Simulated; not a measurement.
Consider the cleavage of the Si–B bond: `[SiH3]B[SiH2]Cl` + `N=C(O)F` → `O/C(F)=N/[SiH3]` + `B[SiH2]Cl`.

Calculated with an electronic-structure code (gas phase, PBE0-D4/def2-TZVP geometries, no zero-point term in ΔE). CBS: MP2 limit from def2 TZ/QZ plus the TZ coupled-cluster correction, frozen cores. DFT in def2-TZVPP. One conformer a species, not always the lowest.

CCSD(T)/CBS gives -13.7 kcal/mol.

Problem. Another level gave -12.7 kcal/mol. Which?
A. CAM-B3LYP/def2-TZVPP
B. r2SCAN-D4/def2-TZVPP
C. CCSD/def2-TZVPP
D. SCS-MP2/def2-TZVPP

Solution. B. r2SCAN-D4 -12.7, CCSD/def2-TZVPP -13.9, SCS-MP2/def2-TZVPP -16.4, CAM-B3LYP -15.2 kcal/mol.

Problem. What do rigid-rotor, harmonic-oscillator terms from PBE0-D4/def2-TZVP frequencies (298.15 K, 1 bar) make of the CCSD(T)/CBS value? (Estimate.)

Solution. The program gave: ΔZPE = -0.9 kcal/mol, ΔH = -14.7 kcal/mol, ΔS = -8 J/(mol·K), ΔG = -14.1 kcal/mol. Modes under 50 cm⁻¹ make the entropy rough.

Largest T1 diagnostic among the species: 0.013.

Leaving LDA and LC-ωPBE aside and taking each functional with its dispersion term where it has one, the values, not all of them listed here, spread over 5.9 kcal/mol, from BHLYP-D4 to PBE-D4. From PBE to PBE0 (25 % exact exchange), in def2-TZVPP and without D4, ΔE moves by −1.4 kcal/mol. At CCSD(T), def2-SVP lies +2.0 kcal/mol from the extrapolated value and def2-TZVPP +0.2 kcal/mol.

CCSD(T)/CBS has its own doubt, a few kJ/mol and more with outer-core shells, so smaller differences from it don't rank the levels.

Wall-clock times of runs on species here (6 to 10 atoms): LC-wPBE/def2-TZVPP single point (4 runs), 1.2 to 4.5 s each; BHLYP-D4/def2-TZVPP single point (4 runs), 1.4 to 7 s each; r2SCAN-D4/def2-TZVPP single point (4 runs), 2.3 to 10 s each; PBE0-D4/def2-TZVP vibrational analysis (4 runs), 36 s to 5.2 min each. They ran on 2 threads of various AMD EPYC, Arm Neoverse and Intel Xeon processors. The hosts were shared with other jobs. The program was a development build.
